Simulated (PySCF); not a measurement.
Compound: C3H9NOSi.
Z-matrix (Å and degrees, PBE0-D3(BJ)/def2-SVP geometry), rows numbered from 1:
```
C 
C   1  1.3334
O   2  1.3473  1  123.40
Si  3  1.6873  2  126.02  1  -167.66
N   4  1.7128  3  116.12  2    79.32
C   5  1.4444  4  125.53  3    71.03
H   1  1.0903  2  119.86  3  -178.74
H   1  1.0921  2  120.95  3     0.73
H   2  1.1011  1  120.80  3   179.02
H   4  1.4836  3  102.70  2  -161.47
H   4  1.4925  3  107.39  2   -39.72
H   5  1.0139  4  118.08  3   -91.21
H   6  1.1031  5  111.55  4   141.16
H   6  1.1055  5  113.53  4   -96.75
H   6  1.1013  5  109.71  4    22.92
```

Method used: core-valence-separated Tamm–Dancoff BHandHLYP/aug-pcX-1 (pcseg-1 on H, def2-SVPD on Si) in PySCF, non-relativistic, gas phase, PBE0-D3(BJ)/def2-SVP geometry. Absolute energies from this functional tend to lie a few eV below measured edges; no shift was applied.

(1) List the nitrogen K-edge absorption lines.

(2) What does the C 1s absorption edge look like?

(3) List the oxygen K-edge absorption lines.

Results:

(1) 
| E (eV) | f | core hole on | main final orbital |
| --- | --- | --- | --- |
| 399.27 | 0.0146 | N5 | LUMO (71 %) |
| 400.34 | 0.0198 | N5 | LUMO+5 (38 %) |
| 400.82 | 0.0031 | N5 | LUMO+1 (59 %) |
| 401.12 | 0.0165 | N5 | spread |
| 401.49 | 0.0000 | N5 | LUMO+4 (40 %) |
| 401.68 | 0.0026 | N5 | LUMO+3 (32 %) |
| 401.99 | 0.0048 | N5 | LUMO+2 (33 %) |

The first line with a tenth or more of the strongest one's intensity is at 399.27 eV (f = 0.015), with the hole on N5 (silicon-bound nitrogen). The strongest listed is at 400.34 eV (f = 0.020; N5).

(2) 
```tsv
E (eV)	f	core hole on	main final orbital	polarisation
282.89	0.0536	C1	spread	normal to the local trigonal plane
284.37	0.0707	C2	LUMO+4 (39 %)	normal to the local trigonal plane
285.42	0.0102	C1	LUMO+2 (68 %)	in the local trigonal plane
285.85	0.0191	C1	spread	in the local trigonal plane
286.21	0.0113	C6	LUMO (66 %)	–
286.47	0.0042	C1	LUMO (58 %)	mixed
286.77	0.0052	C1	spread	mixed
286.92	0.0135	C6	LUMO+1 (54 %)	–
287.03	0.0267	C6	LUMO+6 (39 %)	–
287.04	0.0040	C1	LUMO+1 (35 %)	mixed
287.06	0.0338	C6	LUMO+5 (34 %)	–
287.21	0.0027	C1	spread	mixed
287.22	0.0274	C2	spread	in the local trigonal plane
287.37	0.0003	C1	LUMO+1 (35 %)	–
287.60	0.0020	C1	LUMO+6 (34 %)	in the local trigonal plane
```

The first line with a tenth or more of the strongest one's intensity is at 282.89 eV (f = 0.054), with the hole on C1 (terminal =CH2 carbon), polarised normal to the local trigonal plane: a 1s→π* resonance. The strongest listed is at 284.37 eV (f = 0.071; C2, 1s→π*).

(3) 
```csv
E (eV),f,core hole on,main final orbital
533.07,0.0173,O3,spread
533.70,0.0038,O3,spread
534.04,0.0063,O3,LUMO (40 %)
534.59,0.0081,O3,spread
534.77,0.0018,O3,LUMO+1 (31 %)
535.21,0.0003,O3,LUMO+2 (60 %)
535.31,0.0029,O3,LUMO+6 (30 %)
```

The first line with a tenth or more of the strongest one's intensity is at 533.07 eV (f = 0.017), with the hole on O3 (silyl ether oxygen). It is also the strongest listed.

Roots within 0.03 eV whose holes lie on the same, on equivalent or on shared atoms are summed into one line, and the highest roots are left out, as the search may have cut off their partners. Final orbitals are the ground state's empty Kohn–Sham orbitals. A dash: too weak, shared between unlike atoms, or no plane or axis to refer to.

Question: What length of transition dipole belongs to the line at 401.12 eV?

Answer: From f = (2/3) ΔE |μ|² in atomic units, with ΔE = 14.741 Eh and f = 0.0165: |μ| = 0.041 au = 0.10 D.

The ionisation thresholds weren't computed; near and above them a finite basis only mimics Rydberg series and continuum.

One conformer stands for the species.

Timing: the PySCF run behind this (15 atoms in its input) took 22 s (wall time) on one thread of Arm Neoverse V2, with a peak memory of 0.89 GiB. The host was shared with other jobs, which can slow a run.
